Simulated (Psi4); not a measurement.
C4H9, doublet, geometry from GFN2-xTB.

The Psi4 input:
```
memory 2 GB

molecule {
0 2
C     0.00343895    0.02707874    0.36145372
H     0.01593184   -0.10399431    1.46074042
C     0.00475813    1.46920007    0.05225443
H    -0.91648563    2.00955334   -0.04081729
H     0.92724045    2.01071965   -0.02101528
C     1.25810793   -0.66327342   -0.18430821
H     1.28125383   -0.59348488   -1.26953638
H     2.15523034   -0.19293024    0.21094343
H     1.26733551   -1.71452144    0.09490627
C    -1.26527340   -0.65633136   -0.15779662
H    -1.31206581   -0.58413275   -1.24212382
H    -1.27317201   -1.70816785    0.11918081
H    -2.15145821   -0.18308581    0.25810204
}

set {
  basis 6-31g
  reference uks
}

energy('hse06')
print_variables()
```

Task: What does this run give for the dipole moment, number of basis functions, nuclear repulsion energy, total energy?

Result: 
```json
{
  "dipole_moment": "0.19 D",
  "number_of_basis_functions": "54",
  "nuclear_repulsion_energy": "127.1940 Eh",
  "total_energy": "-157.557536 Ha"
}
```

These values belong to the state on which the SCF converged, which isn't shown to be the lowest.
